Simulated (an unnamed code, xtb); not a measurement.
# Relative energy of two structures of C4H6AlNO

Structure X: a singlet given by its coordinates. Structure Y: a singlet given by its coordinates. Both are isolated molecules in the gas phase, relaxed with PBE-D3(BJ)/def2-SVP.

X (Å):

```xyz
13

C    -2.3092    0.4778   -1.4199
C     1.4167   -1.8702   -0.1674
C     0.0953   -2.3184   -0.1939
C     1.5840   -0.8871   -1.1527
Al   -1.1684   -0.9724   -2.0732
N    -1.0354   -2.3876   -0.5523
O     0.6551   -0.4734   -1.9459
H    -1.9846    0.8473   -0.4248
H    -2.2979    1.3432   -2.1166
H    -3.3654    0.1483   -1.3261
H    -1.3729   -1.7905   -3.4276
H     2.2086   -2.2200    0.5014
H     2.5852   -0.4213   -1.2714
```

Close contacts (Å): C1–Al5 1.96, C2–C3 1.40, C2–C4 1.40, C3–N6 1.19, C4–O7 1.29, Al5–N6 2.08, Al5–O7 1.89, C1–H8 1.11, C1–H9 1.11, C1–H10 1.11, C2–H12 1.09, C4–H13 1.11, Al5–H11 1.60.

Y (Å):

```xyz
13

C     0.5797    3.4894    0.8397
C    -1.0602    0.6245   -0.0065
C     1.2520   -0.4378   -2.7360
C     2.0957    0.3732   -2.0712
Al    0.4705    1.8240   -0.1418
N    -1.9939   -0.0854    0.0723
O     1.7528    1.3352   -1.1789
H     1.5392    4.0127    0.6578
H    -0.2480    4.1709    0.5505
H     0.4786    3.3125    1.9311
H     1.6572   -1.1753   -3.4425
H     0.1606   -0.3968   -2.5945
H     3.1890    0.3170   -2.2294
```

Close contacts (Å): C1–Al5 1.94, C2–Al5 1.95, C2–N6 1.18, C3–C4 1.35, C4–O7 1.36, Al5–O7 1.72, C1–H8 1.11, C1–H9 1.11, C1–H10 1.11, C3–H11 1.10, C3–H12 1.10, C4–H13 1.11.

Estimate E(Y) − E(X) at the level CCSD(T)/def2-SVP + ΔMP2/def2-TZVPP.

Calculated at CCSD(T)/def2-SVP + ΔMP2/def2-TZVPP: E(Y) − E(X) = −5.3 kcal/mol, so structure Y lies lower.

The same difference at several levels:

```json
{"level": "PBE-D3(BJ)/def2-SVP", "geometry": "PBE-D3(BJ)/def2-SVP", "E(Y) − E(X) (kcal/mol)": "+8.0", "departure from the last row (kcal/mol)": "+13.3", "job, with rough time for the two": "optimisation, 7.6 min"}
{"level": "HF/def2-SVP", "geometry": "PBE-D3(BJ)/def2-SVP", "E(Y) − E(X) (kcal/mol)": "−6.9", "departure from the last row (kcal/mol)": "−1.7", "job, with rough time for the two": "part of the CCSD(T) run"}
{"level": "MP2/def2-SVP", "geometry": "PBE-D3(BJ)/def2-SVP", "E(Y) − E(X) (kcal/mol)": "−1.1", "departure from the last row (kcal/mol)": "+4.1", "job, with rough time for the two": "part of the CCSD(T) run"}
{"level": "CCSD(T)/def2-SVP", "geometry": "PBE-D3(BJ)/def2-SVP", "E(Y) − E(X) (kcal/mol)": "−2.5", "departure from the last row (kcal/mol)": "+2.8", "job, with rough time for the two": "single point"}
{"level": "CCSD(T)/def2-SVP + ΔMP2/def2-TZVPP", "geometry": "PBE-D3(BJ)/def2-SVP", "E(Y) − E(X) (kcal/mol)": "−5.3", "departure from the last row (kcal/mol)": "", "job, with rough time for the two": "single point, 3.3 min"}
```

PBE-D3(BJ)/def2-SVP puts the two in the other order. The largest departure from CCSD(T)/def2-SVP + ΔMP2/def2-TZVPP is that of PBE-D3(BJ)/def2-SVP, 13.3 kcal/mol. Levels run at GFN2-xTB geometries aren't shown. The last row adds to CCSD(T) the change of the MP2 difference between the two basis sets, here −2.8 kcal/mol.

With thermal terms from frequencies at re-optimised GFN2-xTB minima (ideal gas, soft modes damped towards free rotors, one conformer each, 298.15 K, 1 atm): the zero-point term adds +1.5 kcal/mol; ΔH is −2.9 and ΔG −5.9 kcal/mol.

The correlated steps freeze 11 core orbitals. Codes used: unnamed code, xtb 6.7.1; the last row on 2 threads of AMD EPYC (Zen 3) on a shared host.

Wall time of the runs with 13 atoms in the input: unnamed code (10 runs), 0.65 s to 5.3 min each. They ran on 2 threads of AMD EPYC (Zen 3). Each time covers all that its run computed. The machines were shared, so the times are rough. The unnamed code was a development build.
